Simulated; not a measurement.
## Cost against result

Saddle point of C$_{2}$H$_{8}$GaN, singlet (C₂H₈GaN ([CH3][Ga]([CH3])[NH2]) → C₂H₅Ga ([CH2][Ga][CH3]) + NH₃ (still joined by a long Ga–N bond); bonds formed: N2–H4; bonds broken: C3–H4; bonds weakened to dative contacts: Ga1–N2), PBE0-D4/def2-TZVP structure:

Ga1  (-0.315, -0.316, -0.193)
N2  (1.113, 0.576, 0.998)
C3  (1.142, -1.440, -0.606)
H4  (1.655, -0.273, 0.225)
C5  (-1.949, 0.727, -0.434)
H6  (1.162, 0.486, 2.006)
H7  (1.409, 1.514, 0.751)
H8  (1.354, -2.133, 0.218)
H9  (1.226, -1.957, -1.560)
H10  (-2.636, 0.249, -1.133)
H11  (-1.709, 1.727, -0.802)
H12  (-2.452, 0.840, 0.529)
(Å)

Barriers are electronic and count from the start structure reached by relaxing down the imaginary mode.

Basis: as named in each row; cores frozen in the correlated methods. Filled d shells of the heavier atoms are correlated. The def2 sets are not built for correlating such inner shells, so the correlated values are less sure here. B3LYP uses VWN-RPA correlation. Extrapolation: Hartree–Fock as exp(−7.88 √X), correlation as X^−2.97.

Times are rough, for one single point on 8 threads of a shared host (Arm Neoverse V1).

The estimate by CCSD(T) at an estimated basis limit (MP2 extrapolated from triple and quadruple zeta, plus CCSD(T) − MP2 in triple zeta) is 283.5 kJ/mol.

```csv
method,basis,time (s),barrier (kJ/mol),method less estimate
HF,STO-3G,under 1,439.6,156.1
SPW92,def2-SVP,under 1,224.5,-59.0
PBE-D4,def2-SVP,under 1,240.0,-43.5
B3LYP-D4,6-31G,under 1,284.2,0.7
PBE0-D4,def2-SVP,under 1,264.3,-19.2
PBE-D4,STO-3G,under 1,281.3,-2.2
SPW92,def2-TZVPP,under 1,229.3,-54.2
PBE-D4,def2-TZVPP,1,244.9,-38.6
BLYP-D4,def2-TZVPP,1,255.3,-28.2
B3LYP-D4,def2-TZVPP,2,273.6,-9.9
BHLYP-D4,def2-TZVPP,2,300.0,16.5
PBE0-D4,def2-TZVPP,2,267.7,-15.8
CAM-B3LYP-D4,def2-TZVPP,2,286.0,2.5
wB97M-V,def2-SVP,3,276.1,-7.4
r2SCAN-D4,def2-TZVPP,3,264.1,-19.4
r2SCAN0-D4,def2-TZVPP,3,279.0,-4.5
B2PLYP,def2-TZVPP,4,279.2,-4.3
PBE-QIDH,def2-TZVPP,4,283.2,-0.3
RPA on PBE,def2-TZVPP,4,278.1,-5.4
wB97X-V,def2-TZVPP,4,289.8,6.3
CCSD(T),def2-SVP,5,289.0,5.5
B97M-V,def2-TZVPP,6,273.9,-9.6
wB97M-V,def2-TZVPP,6,281.0,-2.5
MP2,def2-QZVPP,15,279.5,-3.9
CCSD(T),def2-TZVPP,120,282.9,-0.6
```

All methods are single points on the PBE0-D4 structures.

No T1 diagnostic of these runs exceeds 0.015. The restricted Hartree–Fock reference is unstable towards an unrestricted one at one or more of these structures.

Labels in which every atom is bracketed show which atoms are joined, not bond orders.
